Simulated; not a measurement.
Species: Po2+. Configuration: [Xe] 4f14 5d9.5 6s2 6p2 7p0.5 (fractional occupations, a model configuration).

All-electron calculation, Dirac Kohn-Sham, PBE, spin-unpolarised, spherical densities, point nucleus; open shells fill j = l - 1/2 first. Program: a radial shooting solver on a logarithmic mesh with Libxc functionals.

Energy parts (eV):
| part | energy |
|---|---|
| total | -605348.40 |
| kinetic | 711580.71 |
| electron-nucleus | -1536005.85 |
| Hartree | 230133.33 |
| exchange-correlation | -11056.59 |

Orbitals (lengths in bohr, moments of r in powers of bohr; r(90%) holds 90 % of the orbital's charge):
1s1/2: occ. 2; eigenvalue (eV) -93137.64; <r^4> 3.131e-07; <r> 0.01553; r(90%) 0.0285; <r^2> 0.0003352
2s1/2: occ. 2; eigenvalue (eV) -16812.63; <r^4> 0.00004441; <r> 0.06464; r(90%) 0.102; <r^2> 0.005014
2p1/2: occ. 2; eigenvalue (eV) -16158.65; <r^4> 0.00002605; <r> 0.05291; r(90%) 0.0887; <r^2> 0.003516
2p3/2: occ. 4; eigenvalue (eV) -13701.62; <r^4> 0.00004326; <r> 0.06208; r(90%) 0.101; <r^2> 0.004695
3s1/2: occ. 2; eigenvalue (eV) -4097.291; <r^4> 0.001597; <r> 0.1681; r(90%) 0.248; <r^2> 0.03246
3p1/2: occ. 2; eigenvalue (eV) -3802.132; <r^4> 0.001378; <r> 0.1587; r(90%) 0.239; <r^2> 0.02944
3p3/2: occ. 4; eigenvalue (eV) -3250.070; <r^4> 0.002000; <r> 0.1754; r(90%) 0.263; <r^2> 0.03573
3d3/2: occ. 4; eigenvalue (eV) -2769.408; <r^4> 0.001301; <r> 0.1521; r(90%) 0.237; <r^2> 0.02715
3d5/2: occ. 6; eigenvalue (eV) -2652.873; <r^4> 0.001452; <r> 0.1571; r(90%) 0.243; <r^2> 0.02885
4s1/2: occ. 2; eigenvalue (eV) -970.5496; <r^4> 0.03440; <r> 0.3698; r(90%) 0.530; <r^2> 0.1545
4p1/2: occ. 2; eigenvalue (eV) -841.7189; <r^4> 0.03603; <r> 0.3704; r(90%) 0.538; <r^2> 0.1562
4p3/2: occ. 4; eigenvalue (eV) -704.7519; <r^4> 0.05123; <r> 0.4052; r(90%) 0.587; <r^2> 0.1866
4d3/2: occ. 4; eigenvalue (eV) -495.9848; <r^4> 0.05784; <r> 0.4079; r(90%) 0.607; <r^2> 0.1921
4d5/2: occ. 6; eigenvalue (eV) -470.4350; <r^4> 0.06412; <r> 0.4189; r(90%) 0.623; <r^2> 0.2024
4f5/2: occ. 6; eigenvalue (eV) -198.9354; <r^4> 0.08891; <r> 0.4260; r(90%) 0.672; <r^2> 0.2160
5s1/2: occ. 2; eigenvalue (eV) -194.1024; <r^4> 0.7658; <r> 0.8089; r(90%) 1.15; <r^2> 0.7326
4f7/2: occ. 8; eigenvalue (eV) -192.9553; <r^4> 0.09392; <r> 0.4320; r(90%) 0.681; <r^2> 0.2220
5p1/2: occ. 2; eigenvalue (eV) -148.7138; <r^4> 1.003; <r> 0.8577; r(90%) 1.23; <r^2> 0.8281
5p3/2: occ. 4; eigenvalue (eV) -121.4219; <r^4> 1.477; <r> 0.9440; r(90%) 1.36; <r^2> 1.003
5d3/2: occ. 4; eigenvalue (eV) -57.2768; <r^4> 3.549; <r> 1.138; r(90%) 1.69; <r^2> 1.485
5d5/2: occ. 5.5; eigenvalue (eV) -53.7441; <r^4> 4.050; <r> 1.175; r(90%) 1.75; <r^2> 1.584
6s1/2: occ. 2; eigenvalue (eV) -36.4178; <r^4> 25.83; <r> 1.940; r(90%) 2.78; <r^2> 4.209
6p1/2: occ. 2; eigenvalue (eV) -25.6635; <r^4> 47.95; <r> 2.242; r(90%) 3.25; <r^2> 5.654
6p3/2: occ. 0; eigenvalue (eV) -22.1809; <r^4> 72.12; <r> 2.486; r(90%) 3.60; <r^2> 6.943
7s1/2: occ. 0; eigenvalue (eV) -11.7405; <r^4> 705.6; <r> 4.499; r(90%) 6.35; <r^2> 22.49
6d3/2: occ. 0; eigenvalue (eV) -10.8341; <r^4> 397.0; <r> 3.755; r(90%) 5.56; <r^2> 16.00
6d5/2: occ. 0; eigenvalue (eV) -10.5692; <r^4> 437.7; <r> 3.856; r(90%) 5.69; <r^2> 16.85
7p1/2: occ. 0.5; eigenvalue (eV) -9.1519; <r^4> 1319; <r> 5.268; r(90%) 7.42; <r^2> 30.82
7p3/2: occ. 0; eigenvalue (eV) -8.4595; <r^4> 1724; <r> 5.644; r(90%) 7.93; <r^2> 35.36

The highest occupied level is 7p1/2 at -9.152 eV. The configuration is held as typed, so some empty levels lie below it. The density falls to 0.001 e/bohr^3 at r = 4.09 bohr. Summed over all electrons, <r^2> = 63.93 bohr^2, which gives a Langevin (diamagnetic) susceptibility term of -50.6 x 10^-6 cm^3/mol.

Cost: the calculation behind this took 0.21 s on one thread (processor not recorded).
